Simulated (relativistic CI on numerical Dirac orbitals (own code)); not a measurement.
# O3+: calculation against measurement

Computed by Dirac-Coulomb-Breit CI, separate exchange-only KLI orbitals for each configuration, a model potential for QED, valence Slater integrals scaled by 0.85, P86 correlation energy added to each configuration (own radial code, finite nucleus).

Configuration list (outside the closed core 1s2): 2s2 2p, 2s 2p2, 2p3, 2s2 3s, 2s2 3p, 2s2 3d, 2p2 3s, 2p2 3p, 2s 2p 3s, 2p2 3d, 2s2 4s, 2s2 4p, 2s 2p 3p, 2s2 4d, 2s2 4f, 2s 2p 3d. Levels of other configurations are missing.

| Configuration | Term (tabulated) | J | Measured (cm⁻¹) | Computed | Error | Purity (%) |
| --- | --- | --- | --- | --- | --- | --- |
| 2s2 2p | 2P° | 1/2 | 0.0 | 0 | 0 | 97 |
| 2s2 2p | 2P° | 3/2 | 385.9 | 379 | -6 | 97 |
| 2s 2p2 | 4P | 1/2 | 71439.8 | 73165 | 1725 | 100 |
| 2s 2p2 | 4P | 3/2 | 71570.1 | 73293 | 1722 | 100 |
| 2s 2p2 | 4P | 5/2 | 71755.5 | 73469 | 1714 | 100 |
| 2s 2p2 | 2D | 5/2 | 126936.3 | 128002 | 1065 | 99 |
| 2s 2p2 | 2D | 3/2 | 126950.2 | 128018 | 1067 | 99 |
| 2s 2p2 | 2S | 1/2 | 164366.4 | 160498 | -3869 | 100 |
| 2s 2p2 | 2P | 1/2 | 180480.8 | 177607 | -2874 | 99 |
| 2s 2p2 | 2P | 3/2 | 180724.2 | 177843 | -2881 | 99 |
| 2p3 | 4S° | 3/2 | 231537.5 | 235018 | 3480 | 100 |
| 2p3 | 2D° | 5/2 | 255155.9 | 262822 | 7666 | 99 |
| 2p3 | 2D° | 3/2 | 255184.9 | 262855 | 7670 | 99 |
| 2p3 | 2P° | 1/2 | 289015.4 | 292702 | 3687 | 96 |
| 2p3 | 2P° | 3/2 | 289023.5 | 292709 | 3685 | 96 |
| 2s2 3s | 2S | 1/2 | 357614.3 | 356062 | -1552 | 94 |
| 2s2 3d | 2D | 3/2 | 419533.9 | 419100 | -434 | 94 |
| 2s2 3d | 2D | 5/2 | 419550.6 | 419114 | -437 | 94 |
| 2s 2p 3s | 4P° | 1/2 | 438849.0 | 438551 | -298 | 99 |
| 2s 2p 3s | 4P° | 3/2 | 438983.9 | 438685 | -299 | 99 |
| 2s 2p 3s | 4P° | 5/2 | 439230.9 | 438930 | -301 | 99 |
| 2s 2p 3s | 2P° | 1/2 | 452806.6 | 452433 | -374 | 96 |
| 2s 2p 3s | 2P° | 3/2 | 453071.5 | 452701 | -371 | 96 |
| 2s 2p 3p | 2P † | 1/2 | 467229.3 | 469052 | 1823 | 56 |
| 2s 2p 3p | 2P † | 3/2 | 467344.9 | 469126 | 1781 | 65 |
| 2s 2p 3p | 4D † | 1/2 | 468337.4 | 468825 | 488 | 58 |
| 2s 2p 3p | 4D † | 3/2 | 468414.9 | 468944 | 529 | 67 |
| 2s 2p 3p | 4D | 5/2 | 468550.6 | 469145 | 594 | 100 |
| 2s 2p 3p | 4D | 7/2 | 468760.0 | 469353 | 593 | 100 |
| 2s 2p 3p | 4S | 3/2 | 474478.1 | 473674 | -804 | 100 |
| 2s2 4s | 2S | 1/2 | 485821.7 | 501455 | 15634 | 94 |
| 2s 2p 3p | 2S | 1/2 | 492890.9 | 491795 | -1096 | 96 |
| 2s 2p 3d | 4F° | 3/2 | 495169.0 | 495755 | 586 | 100 |
| 2s 2p 3d | 4F° | 5/2 | 495246.1 | 495830 | 584 | 100 |
| 2s 2p 3d | 4P° | 3/2 | 504208.9 | 502805 | -1404 | 97 |
| 2s 2p 3d | 4P° | 1/2 | 504282.3 | 502873 | -1409 | 99 |
| 2s2 4d | 2D | 3/2 | 510569.7 | 524821 | 14251 | 99 |
| 2s2 4d | 2D | 5/2 | 510574.1 | 524826 | 14252 | 99 |
| 2s 2p 3d | 2P° † | 3/2 | 514220.4 | 515644 | 1423 | 72 |
| 2s 2p 3d | 2P° † | 1/2 | 514371.3 | 515757 | 1385 | 73 |
| 2s 2p 3p | 2D | 3/2 | 547326.0 | 546908 | -418 | 95 |
| 2s 2p 3p | 2D | 5/2 | 547355.0 | 546936 | -419 | 95 |
| 2s 2p 3p | 2P | 1/2 | 549792.0 | 547692 | -2100 | 93 |
| 2s 2p 3p | 2P | 3/2 | 549855.0 | 547750 | -2105 | 93 |
| 2s 2p 3p | 2S | 1/2 | 554464.0 | 554635 | 171 | 93 |

Measured levels from Moore, Selected Tables of Atomic Spectra, NSRDS-NBS 3, section 10; pairs were made by configuration, J and term (by the parent term or in order of energy where a name repeats, and in order of energy where the table uses no LS term). Purity is the weight of the leading LS term in the computed level. The table was read from a scan.

Mean error of the excited levels by configuration (cm⁻¹): 2s2 2p -6; 2s 2p2 -291; 2p3 5238; 2s2 3s -1552; 2s2 3d -435; 2s 2p 3s -329; 2s 2p 3p -74 (-620 without †); 2s2 4s 15634; 2s 2p 3d 194 (-411 without †); 2s2 4d 14251. Over the 44 excited levels shown the mean absolute error is 2523 cm⁻¹ and the largest 15634, and the median relative error of those above 1,000 cm⁻¹ is 0.28 %. Of these pairs 6 are doubtful; for the other 38 the mean difference is 2726 cm⁻¹ and the largest 15634. Even a pair in which no doubt was found can be wrongly paired or wrongly tabulated, most likely where its miss stands apart from the others of its configuration. Up to 554464 cm⁻¹ the extract of the source used here holds 53 excited levels; those that are not shown can miss by more.

† marks a pair whose pairing or tabulated value may be wrong. One reason is a purity under 70 % in a level that the table gives with an LS term; the others (energies in cm⁻¹) are:
- 2s 2p 3d 2P°, J = 3/2 at 514220.4; 2s 2p 3d 2P°, J = 1/2 at 514371.3: in each case the name repeats in the configuration.

Cost: the run behind this needed 0.43 s (wall time) on one thread (processor not recorded).
